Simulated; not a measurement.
All-electron atom: La V in [Kr] 4d10 5s2 5p4 4f1 (not the ground configuration). Method: scalar-relativistic Kohn-Sham, SOGGA, spin-unpolarised, spherical densities, point nucleus; computed with a radial shooting solver on a logarithmic mesh with Libxc functionals.

Local quantities along the radius. ELF = 1/(1 + alpha^2) is the electron localisation function; alpha = (tau - tau_W)/tau_unif compares the Pauli kinetic energy density with that of the uniform gas; 4 pi r^2 rho is in e/bohr; r v_xc is r times the local exchange-correlation potential (hartree bohr). tau is taken from the large components.

r (bohr),ELF,alpha,4 pi r^2 rho,r v_xc
0.00134,0.999,0.02405,4.239,-0.1017
0.001535,0.999,0.02442,5.309,-0.1103
0.001773,0.999,0.02500,6.712,-0.1209
0.002031,0.999,0.02577,8.345,-0.1323
0.002327,0.999,0.02678,10.33,-0.1452
0.002688,0.999,0.02818,12.88,-0.1605
0.003079,0.999,0.02988,15.77,-0.1766
0.003528,0.999,0.03205,19.18,-0.1944
0.004074,0.999,0.03499,23.41,-0.2151
0.004668,0.999,0.03857,28.02,-0.2365
0.005348,0.998,0.04318,33.20,-0.2595
0.006176,0.998,0.04962,39.25,-0.2855
0.007075,0.997,0.05773,45.37,-0.3114
0.008106,0.995,0.06866,51.69,-0.3384
0.009362,0.993,0.08472,58.28,-0.3675
0.01073,0.989,0.1063,64.04,-0.3949
0.01229,0.982,0.1372,68.93,-0.4216
0.01419,0.967,0.1861,72.70,-0.4481
0.01626,0.938,0.2561,74.56,-0.4706
0.01863,0.884,0.3623,74.64,-0.4899
0.02151,0.779,0.5328,72.94,-0.5063
0.02465,0.631,0.7640,70.23,-0.5185
0.02824,0.474,1.053,67.39,-0.5288
0.03261,0.358,1.339,65.61,-0.5417
0.03736,0.322,1.452,66.32,-0.5634
0.0428,0.358,1.340,70.14,-0.6030
0.04943,0.465,1.072,77.39,-0.6652
0.05664,0.596,0.8242,85.87,-0.7325
0.06489,0.698,0.6576,93.54,-0.7962
0.07494,0.747,0.5821,97.82,-0.8501
0.08585,0.730,0.6077,96.37,-0.8825
0.09836,0.642,0.7471,89.79,-0.8949
0.1136,0.481,1.039,80.22,-0.8912
0.1301,0.355,1.349,73.12,-0.8888
0.1491,0.338,1.399,71.44,-0.9202
0.1722,0.451,1.103,75.86,-1.009
0.1973,0.615,0.7915,81.96,-1.106
0.226,0.728,0.6109,83.85,-1.178
0.261,0.757,0.5670,76.58,-1.201
0.2991,0.677,0.6913,61.75,-1.161
0.3426,0.443,1.121,45.01,-1.071
0.3957,0.219,1.891,32.75,-0.9672
0.4533,0.236,1.801,29.60,-0.9968
0.5194,0.478,1.045,32.12,-1.131
0.5998,0.710,0.6387,34.80,-1.239
0.6872,0.760,0.5625,33.09,-1.287
0.7873,0.700,0.6553,27.11,-1.258
0.9093,0.528,0.9452,19.19,-1.163
1.042,0.343,1.383,13.13,-1.056
1.193,0.277,1.615,9.467,-0.9883
1.378,0.377,1.285,7.450,-0.9935
1.579,0.565,0.8769,6.097,-1.009
1.809,0.683,0.6817,4.610,-0.9836
2.089,0.675,0.6945,2.924,-0.8801
2.394,0.545,0.9145,1.577,-0.7051
2.743,0.314,1.479,0.6975,-0.5447
3.167,0.100,3.002,0.2334,-0.4964
3.629,0.019,7.139,0.06480,-0.3861
4.157,0.002,21.15,0.01369,-0.2488
4.801,0.000,87.59,0.001907,-0.1370
5.501,0.000,442.9,0.0002131,-0.06926

On this mesh the ELF has minima near r = 0.037, 0.15, 0.40, 1.2 bohr, which separate the shells, and maxima near 0.0010 (1.00), 0.075 (0.75), 0.26 (0.76), 0.69 (0.76), 1.8 (0.68).

Self-consistent cycle (total energy in hartree, residual of the potential): 1: -8476.040408, 1e+01; 2: -8483.305223, 7e+00; 3: -8485.762365, 4e-01; 4: -8485.764320, 4e-01; 5: -8485.779017, 6e-02; 6: -8485.780783, 7e-03; 7: -8485.780820, 6e-04; 8: -8485.780823, 2e-04; 9: -8485.780822, 1e-05; 10: -8485.780822, 6e-06; 11: -8485.780822, 2e-06; 12: -8485.780822, 4e-07; 13: -8485.780822, 3e-09.

Time and hardware: the calculation behind this took 0.18 s on one thread (processor not recorded).
